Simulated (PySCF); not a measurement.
**NMR parameters of PAsAsSb tetrahedron**

PAsAsSb tetrahedron, As2PSb, point group Cs.

Geometry:
```csv
atom,x (Å),y (Å),z (Å)
P1,-1.235,0.372,-0.555
As2,-0.291,-0.940,1.140
As3,0.649,1.228,0.537
Sb4,0.961,-0.751,-1.153
```

GIAO calculations in PySCF on the PBE0-D3(BJ)/def2-SVP structure: isolated species, scalar relativity only through the core potential, equivalent atoms averaged; basis pcSseg-1 (def2-TZVP on Sb).

(1) Give the isotropic shieldings (ppm) with B3LYP, PBE0.

(2) And the chemical shifts, against references computed in the same way?

(3) Which part of the shielding of As2/As3 depends on the functional?

## Answers

(1) 
```tsv
atoms	environment	B3LYP	PBE0
As2/As3	arsenic bonded to As, P, Sb	2351	2425
P1	phosphorus bonded to 2 As, Sb	730.8	766.3
HOMO–LUMO gap (eV)	–	4.95	5.35
```

(2) 
```tsv
atoms	nucleus, reference	B3LYP	PBE0
As2/As3	75As, AsH3	-487	-515
P1	31P, H3PO4	-433.3	-456.2
```

(3) Diamagnetic: B3LYP 2876, PBE0 2876 ppm; paramagnetic: B3LYP -525, PBE0 -451 ppm. The diamagnetic part, set mainly by inner electrons, hardly moves; the paramagnetic part goes with low-lying magnetically allowed excitations and carries the spread.

Sb is described by an effective core potential, so it has no shielding of its own here; spin–orbit effects on the atoms bonded to it, which can be large, are absent, and the values of these neighbours are rough. Relativistic effects, spin–orbit coupling among them, are left out; they matter for As and for the light atoms bonded to it. Experimental scales use liquid or dissolved standards, which lie at an offset from isolated H3PO4.

Wall-clock times with 4 atoms in the input: B3LYP/pcSseg-1 Sb:def2-TZVP NMR shielding, 18 s; PBE0/pcSseg-1 Sb:def2-TZVP NMR shielding, 22 s. They ran on one thread of Arm Neoverse V2. This isn't a like-for-like benchmark. The hosts were shared with other jobs.
